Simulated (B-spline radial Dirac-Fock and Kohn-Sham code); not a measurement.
These are calculated numbers from a B-spline atomic structure program; the model is relaxed Dirac-Fock hole states (ΔSCF) with Breit and QED corrections and a finite nucleus. Correlation and solid-state effects are left out.

Question: Identify the element and charge state from the binding energies below (tabulated ground configuration; the least bound level is included).

```tsv
level	binding energy (eV)
1s	141168.8
2s	34227.4
2p1/2	33478.6
2p3/2	28377.5
```

Answer: Bk⁸⁷⁺: Z = 97 with 10 electrons, [He] 2s2 2p6. The hydrogen-like estimate √(E/Ry) = 101.9 for the K level lies 4.9 above Z (screening lowers it, relativity raises it); the outermost level, at 28377.5 eV, points to the charge.

Question: An atom or ion in its tabulated ground configuration has these computed binding energies (the last is its least bound level). Which is it?

```tsv
level	binding energy (eV)
K	119367.4
M2	6056.7
M3	5124.0
M5	4351.0
N5	1430.4
N6	1073.6
O2,3	819.2
```

Answer: Np²⁶⁺: Z = 93 with 67 electrons, [Kr] 4d10 4f14 5s2 5p5. The hydrogen-like estimate √(E/Ry) = 93.7 for the K level lies 0.7 above Z (screening lowers it, relativity raises it); the outermost level, at 819.2 eV, points to the charge.

Question: An atom or ion in its tabulated ground configuration has these computed binding energies (the last is its least bound level). Which is it?

```csv
level,binding energy (eV)
1s,59631.6
2s,14111.1
2p,13278.9
```

Answer: Dy⁵⁹⁺: Z = 66 with 7 electrons, [He] 2s2 2p3. The hydrogen-like estimate √(E/Ry) = 66.2 for the K level lies 0.2 above Z (screening lowers it, relativity raises it); the outermost level, at 13278.9 eV, points to the charge.
